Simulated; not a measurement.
The numbers below are computed, except where a source is named.
All-electron atom: Pr19+ in [Ar] 3d10 4s1.5 4p6 4d4.5 (fractional occupations, a model configuration).

Code: a radial shooting solver on a logarithmic mesh with Libxc functionals. Model: scalar-relativistic Kohn-Sham, SCAN, spin-polarised, spherical densities, finite nucleus; open shells are filled with parallel spins first (spin-orbit coupling, left out, can overturn this in heavy ions); meta-GGA in the generalised Kohn-Sham scheme; Fermi nuclear charge, rms radius 4.8919 fm.

Energy parts (hartree):
total: -9092.7653
kinetic: 9665.8113
electron-nucleus: -21331.0223
Hartree: 2771.7909
exchange-correlation: -199.3453

Orbitals (lengths in bohr, moments of r in powers of bohr; <r^-3> diverges for s and p1/2; r(max) is where P^2 peaks):
| orbital | occ. | eigenvalue (hartree) | <r^2> | <r^-3> | <1/r> | r(max) |
|---|---|---|---|---|---|---|
| 1s up | 1 | -1557.315 | 0.0007898 | - | 64.68 | 0.01541 |
| 1s down | 1 | -1557.294 | 0.0007898 | - | 64.68 | 0.01541 |
| 2s up | 1 | -266.5774 | 0.01251 | - | 14.95 | 0.08714 |
| 2s down | 1 | -266.4690 | 0.01251 | - | 14.95 | 0.08714 |
| 2p up | 3 | -240.3146 | 0.010000 | 8489 | 14.11 | 0.07029 |
| 2p down | 3 | -240.2150 | 0.009997 | 8492 | 14.11 | 0.07027 |
| 3s up | 1 | -71.55793 | 0.08368 | - | 5.474 | 0.2480 |
| 3s down | 1 | -71.49833 | 0.08355 | - | 5.473 | 0.2482 |
| 3p up | 3 | -63.17665 | 0.08363 | 1739 | 5.174 | 0.2428 |
| 3p down | 3 | -63.10173 | 0.08345 | 1738 | 5.174 | 0.2430 |
| 3d up | 5 | -51.52687 | 0.07089 | 237.9 | 4.905 | 0.1997 |
| 3d down | 5 | -51.40817 | 0.07076 | 237.7 | 4.905 | 0.2000 |
| 4s up | 1 | -27.05717 | 0.3889 | - | 2.411 | 0.5630 |
| 4s down | 0.5 | -26.57764 | 0.3907 | - | 2.407 | 0.5627 |
| 4p up | 3 | -24.10993 | 0.4208 | 440.0 | 2.267 | 0.5815 |
| 4p down | 3 | -23.63856 | 0.4231 | 437.9 | 2.262 | 0.5810 |
| 4d up | 4.5 | -19.88315 | 0.4580 | 55.61 | 2.082 | 0.5933 |

The highest occupied level is 4d up at -541.05 eV. The spin density at the nucleus is 619.7 e/bohr^3 (1s 0.6, 2s -5.7, 3s 4.6, 4s 620.2). The density falls to 0.001 e/bohr^3 at r = 1.58 bohr.

Empty levels of this run are not shown, since the potential may be unsettled where no density lies.

Timing: the run behind this took 0.23 s on one thread of Arm Neoverse N1. The host was shared, so the time is rough.
